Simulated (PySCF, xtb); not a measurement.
Ga(OH)3(NH3) (GaH₆NO₃), SMILES N.[OH][Ga]([OH])[OH] (of its parts, which are bonded in the computed structure), neutral, multiplicity 1.

xtb with GFN2-xTB at its own geometry gives an orbital gap of 6.41 eV and a dipole moment of 4.46 D.

Geometry optimised at r2SCAN-D4/def2-SVP. One conformer was computed; it need not be the lowest.

Question: What does PBE/def2-TZVP (PySCF) give? (Estimate from the structure and the level; the computed values follow.)

Answer: gap 5.18 eV (levels -6.13 and -0.95 eV), dipole 3.11 D.
